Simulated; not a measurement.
**Energy profile**

The step: CH₈Si₂ ([CH3][SiH2][SiH3]) + HF → Si₂H₅F ([F][SiH2][SiH3]) + CH₄; bonds formed: Si1–F7, C2–H6; bonds broken: Si1–C2, H6–F7 (atoms numbered as in the saddle structure below).

| atom | x (Å) | y (Å) | z (Å) |
| --- | --- | --- | --- |
| Si1 | -0.2995 | -0.7385 | 0.1177 |
| C2 | -0.3992 | 0.8277 | 1.5607 |
| H3 | -1.7942 | -0.5790 | 0.0562 |
| H4 | -0.1570 | -2.1001 | 0.6805 |
| Si5 | 0.3988 | -0.2398 | -2.0545 |
| H6 | 0.7247 | 0.2715 | 1.2047 |
| F7 | 1.5895 | -0.4229 | 0.6634 |
| H8 | -0.9072 | 1.5522 | 0.9275 |
| H9 | 0.3094 | 1.3957 | 2.1826 |
| H10 | -1.0940 | 0.3396 | 2.2405 |
| H11 | 0.6411 | 1.2283 | -2.1310 |
| H12 | -0.6645 | -0.5829 | -3.0380 |
| H13 | 1.6522 | -0.9516 | -2.4104 |

Electronic energies by CCSD(T) at an estimated basis limit (MP2 extrapolated from triple and quadruple zeta, plus CCSD(T) − MP2 in triple zeta), on PBE0-D4/def2-TZVP structures; CH9FSi2, singlet; no counterpoise correction. Program: an electronic-structure code. Basis: def2-TZVPP and def2-QZVPP. Cores are frozen in the correlated methods. Extrapolation: Hartree–Fock as exp(−7.88 √X), correlation as X^−2.97.

Question: Give the profile in eV, counted from the separated reactants. (An estimate is asked for; the value comes from the calculation.)

Answer: Computed:
| point | eV |
| --- | --- |
| separated: CH8Si2 (linked as [CH3][SiH2][SiH3]; Si1, C2, H3, H4, Si5, H8, H9, H10, H11, H12, H13; singlet) + HF (H6, F7; singlet) | 0.000 |
| start structure | -0.094 |
| saddle | 1.689 |
| end structure | -1.356 |
| separated: Si2H5F (linked as [F][SiH2][SiH3]; Si1, H3, H4, Si5, F7, H11, H12, H13; singlet) + CH4 (C2, H6, H8, H9, H10; singlet) | -1.304 |

No T1 diagnostic of these runs exceeds 0.014.

For scale, one of the runs: CCSD(T)/def2-TZVPP, 272 basis functions, launched by `dft run in.yaml --threads 8 --pin off --events-out ev --progress --plain --max-ram 19148MiB`. Hardware: 8 CPU threads of an Intel Xeon 6975P-C, shared host. Wall time 23 s; peak host memory 7.6 GiB.
